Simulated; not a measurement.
Results at the PBE0-D4/def2-TZVP geometry: LUMO energy (B3LYP/def2-TZVPP) 0.80 eV; HOMO–LUMO gap (PBE0/def2-TZVPP) 7.20 eV; LUMO energy (PBE0/def2-TZVPP) 1.13 eV.

Each molecule was computed in one conformer, which needn't be the lowest.

**Question.** Which molecule gave them?
A. `CCNCCNCC`
B. `CC(C)C(=O)CC(=O)c1ccccc1`
C. `O=C(/C=C(\O)c1ccccc1)C(F)(F)F`
D. `COC(=O)CC(=O)C(F)(F)F`

**Answer.** A. The others give `COC(=O)CC(=O)C(F)(F)F`: -2.03, 6.67, -1.76; `CC(C)C(=O)CC(=O)c1ccccc1`: -2.13, 5.33, -1.94; `O=C(/C=C(\O)c1ccccc1)C(F)(F)F`: -2.44, 5.02, -2.26.

B3LYP here is the variant with VWN-RPA as its local correlation; programs differ in this.

Wall-clock time of a run on species here: PBE0-D4/def2-TZVP vibrational analysis, 2.4 min. It ran on one NVIDIA H100 GPU, with 4 threads of AMD EPYC 7R13. Shared host and GPU; development build.
